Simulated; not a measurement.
K III, configuration [Ne] 3s2 3p(up 2.75, down 2.25) (fractional occupations, a model configuration).

Calculated with a radial shooting solver on a logarithmic mesh with Libxc functionals: non-relativistic Kohn-Sham, LDA (Slater exchange, Perdew-Wang correlation), spin-polarised, spherical densities, point nucleus.

Energy parts (hartree):
| part | energy |
|---|---|
| total | -596.85857 |
| kinetic | 595.88051 |
| electron-nucleus | -1404.43255 |
| Hartree | 242.70832 |
| exchange-correlation | -31.01484 |

Orbitals (lengths in bohr, moments of r in powers of bohr; r(max) is where P^2 peaks; r(90%) holds 90 % of the orbital's charge):
orbital,occ.,eigenvalue (hartree),r(max),r(90%),<r^4>
1s up,1,-129.2967,0.05365,0.146,0.0002066
1s down,1,-129.2914,0.05365,0.146,0.0002066
2s up,1,-13.69820,0.3210,0.610,0.05856
2s down,1,-13.69273,0.3210,0.610,0.05848
2p up,3,-11.14666,0.2632,0.581,0.04930
2p down,3,-11.13989,0.2632,0.581,0.04923
3s up,1,-2.06226,1.069,1.86,5.063
3s down,1,-2.04085,1.069,1.86,5.113
3p up,2.75,-1.45318,1.128,2.08,7.935
3p down,2.25,-1.43306,1.129,2.09,8.078

The highest occupied level is 3p down at -38.995 eV. The density falls to 0.001 e/bohr^3 at r = 3.09 bohr. Summed over all electrons, <r^2> = 15.63 bohr^2, which gives a Langevin (diamagnetic) susceptibility term of -12.4 x 10^-6 cm^3/mol. Virial ratio -V/T = 2.00164. Spin moment in Bohr magnetons: 0.5.

The calculation behind this needed 0.11 s (wall time) on one thread (processor not recorded).
